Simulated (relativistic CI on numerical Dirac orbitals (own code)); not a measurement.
**Line list: Electric-dipole lines, Es⁺**

These numbers are calculated, not measured: Dirac-Coulomb-Breit CI, orbitals from a KLI potential per configuration, QED by a radiative potential, valence Slater integrals scaled by 0.85, P86 correlation energy added to each configuration (own radial code, finite nucleus).

Configurations in the expansion (outside the closed core [Rn]): 5f11 7s, 5f10 7s2, 5f12, 5f11 7p, 5f11 6d, 5f10 7s 6d, 5f11 7d, 5f10 7s 7p, 5f11 8s, 5f11 8p, 5f9 7s2 6d, 5f11 9s, 5f11 6f, 5f10 7p2, 5f11 8d, 5f11 9p, 5f11 10s, 5f11 9d, 5f10 8s2. Levels of other configurations are missing.

```
λ vac (Å)                  Lower                   Upper   A (s⁻¹)  log gf  S velocity/length
   3085.3      5f11 7s 5I°_8 [1]      5f11 7p 3I_7 [177]  2.27e+07   -0.31               0.92
   3090.6      5f11 7s 3G°_5 [4]      5f11 7p 3H_6 [400]  7.13e+07    0.12               0.92
   3095.4      5f11 7s 5I°_8 [1]      5f11 7p 5I_8 [175]  7.81e+07    0.28               0.86
   3106.6      5f11 7s 5I°_8 [1]      5f11 7p 5K_9 [172]  2.01e+08    0.74               0.89
   3132.7      5f11 7s 3G°_5 [4]      5f11 7p 3H_6 [384]  8.99e+07    0.24               0.83
   3216.2      5f11 7s 3I°_7 [2]      5f11 7p 3I_7 [177]  9.61e+07    0.35               0.87
   3227.3      5f11 7s 3I°_7 [2]      5f11 7p 5I_8 [175]  6.50e+07    0.24               0.87
   3284.9      5f11 7s 3I°_7 [2]      5f11 7p 3H_6 [165]  9.24e+07    0.29               0.97
   3903.0      5f10 7s2 5I_8 [3]  5f10 7s 7p 7I°_9 [116]  7.29e+06   -0.50               0.94
   3914.8      5f11 7s 3G°_5 [4]      5f11 7p 3G_5 [219]  1.55e+07   -0.41               0.81
   3966.5      5f11 7s 5I°_8 [1]       5f11 7p 3K_8 [72]  1.26e+07   -0.30               0.77
   4058.0      5f11 7s 5I°_8 [1]       5f11 7p 5H_7 [68]  3.25e+07    0.08               0.76
   4060.7      5f11 7s 3H°_6 [6]      5f11 7p 3H_6 [235]  1.41e+07   -0.35               0.78
   4084.5      5f11 7s 5I°_7 [8]      5f11 7p 5K_7 [249]  1.94e+07   -0.14               0.73
   4152.0      5f11 7s 3H°_6 [6]      5f11 7p 3G_5 [219]  2.34e+07   -0.18               0.76
   4175.7      5f11 7s 1H°_5 [7]      5f11 7p 3H_6 [235]  1.44e+07   -0.31               0.73
   4185.6      5f11 7s 3I°_7 [2]       5f11 7p 3K_8 [72]  2.29e+07    0.01               0.75
   4193.5      5f11 7s 5I°_8 [1]       5f11 7p 5H_7 [59]  1.96e+07   -0.11               0.85
   4201.4     5f11 7s 3I°_6 [10]      5f11 7p 5K_7 [249]  3.24e+07    0.11               0.83
   4230.3      5f11 7s 5I°_7 [8]      5f11 7p 3H_6 [235]  2.13e+07   -0.13               0.80
   4287.6      5f11 7s 3I°_7 [2]       5f11 7p 5H_7 [68]  6.52e+06   -0.57               0.67
   4950.0   5f10 7s 6d 3L_9 [26]  5f10 7s 7p 5I°_8 [307]  2.96e+07    0.27               0.51
   4997.0   5f10 7s 6d 3K_8 [30]  5f10 7s 7p 3I°_7 [325]  1.95e+07    0.04               0.51
   5828.6   5f10 7s 6d 7I_9 [11]  5f10 7s 7p 7I°_9 [116]  1.49e+07    0.16               0.50
   6461.4  5f10 7s 6d 7K_10 [14]  5f10 7s 7p 7I°_9 [116]  1.31e+07    0.19               0.59
   6553.5    5f10 7s 6d 7H_8 [9]   5f10 7s 7p 7H°_8 [89]  1.02e+07    0.05               0.54
   6658.3   5f10 7s 6d 5I_8 [19]  5f10 7s 7p 3K°_8 [137]  6.83e+06   -0.11               0.70
   6815.2   5f10 7s 6d 5K_9 [22]  5f10 7s 7p 3K°_8 [137]  8.30e+06   -0.01               0.69
   6917.7   5f10 7s 6d 7G_7 [12]   5f10 7s 7p 7H°_8 [89]  1.14e+07    0.14               0.61
   8967.8    5f11 6d 5L°_10 [39]      5f11 7p 5K_9 [172]  9.35e+06    0.33               0.60
```

Terms are leading LS components. Brackets give the number of a level in order of energy, since labels repeat. The list gives strong lines, with weight on those to low levels, among the lowest 400 of 9900 levels, so that lines to higher ones, which can be the strongest, are missing, and without lines across small gaps between configurations, and without 25 lines that miss the measured interval by over 3.5 %, start from a term whose rates miss tabulated ones by over 60 %, have gauges far apart or, lacking measured levels, span too small a gap for the errors found; lines with a level outside our table were not tested and can miss by more. Levels whose partners in the same complex of configurations lie outside the list can be far off, and so can their lines. Rates are taken at the computed energies, electric ones in the length gauge. A velocity-to-length ratio far from 1 marks an uncertain rate.

For a near-neutral ion this model can misplace configurations by up to about 10,000 cm⁻¹ (more where the count of f electrons changes) and terms by 10 to 25 % of their spread. Rates follow the energies as ν³ (E1, M1) or ν⁵ (E2), so they and the lifetimes can be off by large factors. The fine structure of a lone outer electron comes out too small, for d and f at times inverted, and misplaced configurations move strength between like terms.

LS names give the leading component of a level, which can be under half, so a name can repeat, a term be missing and a line seem to break the LS rules.

The run behind this took 17 s of wall time on one thread (processor not recorded).
